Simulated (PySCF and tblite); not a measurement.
Values are calculated unless marked as measured or tabulated.
Stationary points of C₃HBrF₂N₃ (charge -1) at GFN2-xTB, in Å:

Structure A

```
 1 F    -2.372    0.736    0.674
 2 C    -1.633   -0.149   -0.056
 3 F    -2.036    0.029   -1.345
 4 C    -0.171    0.040    0.124
 5 N     0.377    0.347    1.294
 6 N     1.702    0.360    1.093
 7 C     1.847    0.052   -0.178
 8 Br    3.531   -0.082   -0.994
 9 N     0.721   -0.172   -0.858
10 H    -1.967   -1.160    0.245
```

Structure B

```
 1 F    -2.184    1.174   -0.207
 2 C    -1.637   -0.067   -0.024
 3 F    -2.090   -0.802   -1.087
 4 C    -0.166   -0.053    0.101
 5 N     0.415   -0.512    1.208
 6 N     1.732   -0.369    1.026
 7 C     1.845    0.163   -0.173
 8 Br    3.510    0.575   -0.931
 9 N     0.704    0.394   -0.821
10 H    -2.085   -0.494    0.886
```

Structure C

```
 1 F    -2.269   -0.366    1.114
 2 C    -1.619   -0.184   -0.076
 3 F    -2.321    0.809   -0.703
 4 C    -0.180    0.118    0.078
 5 N     0.341    1.149    0.731
 6 N     1.668    1.033    0.618
 7 C     1.848   -0.060   -0.094
 8 Br    3.554   -0.693   -0.550
 9 N     0.741   -0.697   -0.474
10 H    -1.754   -1.104   -0.666
```

Geometries: GFN2-xTB; energies: B3LYP/pcSseg-1 + D3(BJ); zero-point and thermal terms from GFN2-xTB harmonic modes (soft modes blended into free rotors).

Problem. Which structure is a saddle point, and along which motion?

Solution. A: one imaginary mode (40i cm⁻¹ at GFN2-xTB, mostly on F1, F3, N5), along the rotation about the C4–C2 bond (torsion N5–C4–C2–F1 from -60° to 120°, rising).

Problem. Give their symmetry and energies above the lowest.

Solution. A C1, 3.8 kcal/mol; B Cs, 0.0 kcal/mol; C Cs, 1.1 kcal/mol.

The ion is treated without a counter-ion. Spin–orbit effects of heavy atoms on shieldings are missing.

Run time: the run behind this (10 atoms in its input) needed 60 s (wall time) on one thread of Arm Neoverse V2, with a peak memory of 0.87 GiB. The host was shared with other jobs, which can slow a run.
